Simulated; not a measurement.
The numbers below are computed, except where a source is named.
Question: The mean radii <r> (bohr) of the occupied orbitals of an atom or ion are listed with their occupations. Level of theory: non-relativistic Kohn-Sham, LDA (Slater exchange, Perdew-Wang correlation), spin-unpolarised, spherical densities, point nucleus (a radial shooting solver on a logarithmic mesh with Libxc functionals).

| orbital | occ. | <r> |
|---|---|---|
| 1s | 2 | 0.01592 |
| 2s | 2 | 0.06655 |
| 2p | 6 | 0.05608 |
| 3s | 2 | 0.1652 |
| 3p | 6 | 0.1565 |
| 3d | 10 | 0.1354 |
| 4s | 2 | 0.3502 |
| 4p | 6 | 0.3488 |
| 4d | 10 | 0.3433 |
| 4f | 14 | 0.3265 |
| 5s | 2 | 0.6962 |
| 5p | 6 | 0.7172 |
| 5d | 9 | 0.7661 |

Name the element and its charge.

Answer: Z = 95, americium, charge +18: Am18+ in [Xe] 4f14 5d9. The 1s radius gives Z: for a bare nucleus <r> = 1.5/Z, 0.01579 bohr for Z = 95, and screening makes it slightly larger (0.01592 here). The occupations add up to 77, and the charge is Z minus that.

Run time: the calculation behind this took 0.11 s (wall time) on one thread (processor not recorded).
